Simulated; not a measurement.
The numbers below are computed, except where a source is named.
Excited configurations of Np20+: one electron is placed in a higher orbital outside [Xe] 4f14 5d4. The ground configuration is [Xe] 4f14 5d5. Level of theory: Dirac Kohn-Sham, PBEsol, spin-unpolarised, spherical densities, point nucleus; open shells fill j = l - 1/2 first (a radial shooting solver on a logarithmic mesh with Libxc functionals). Excitation = E - E(ground); binding = E(ion) - E, where the ion is the core of charge +21; n* = 21/sqrt(2 binding) in atomic units. These energies are relativistic, and a one-electron ion of charge +21 with no core already has n* below n in this formula (Dirac formula, point nucleus: 5f5/2 4.998, 6s1/2 5.990, 6p1/2 5.990, 6d3/2 5.996, 6f5/2 5.998, 7s1/2 6.989, 7p1/2 6.989, 7d3/2 6.995, 7f5/2 6.997). The quantum defect is therefore taken as that value minus n*, so that it holds no relativistic shift of the bare ion.

outer orbital  excitation (eV)  binding (eV)  quantum defect  eigenvalue (eV)
5f5/2                   118.90        376.64           1.007          -363.72
6s1/2                   106.22        389.32           2.064          -379.50
6p1/2                   134.60        360.94           1.912          -351.54
6d3/2                   203.54        291.99           1.463          -284.10
6f5/2                   260.57        234.97           0.944          -228.39
7s1/2                   250.60        244.94           2.040          -239.50
7p1/2                   265.16        230.38           1.886          -225.18
7d3/2                   300.93        194.61           1.443          -190.07
7f5/2                   332.09        163.45           0.938          -159.37

The Delta-SCF ionisation energy is 495.54 eV (NIST Atomic Spectra Database: 495 eV, theoretical). Self-interaction in the functional shifts the binding energies and quantum defects, so they are the method's values and not measured ones. Spin polarisation and multiplet splitting are left out, so open shells lie too high by an amount that depends on their filling.

Beside tabulated values, note that spin-unpolarised runs miss the spin-polarisation part of the exchange energy of open shells.

Cost: 11 timed runs behind this needed 0.15 to 0.17 s of wall time each (median 0.17 s), on one thread (processor not recorded).
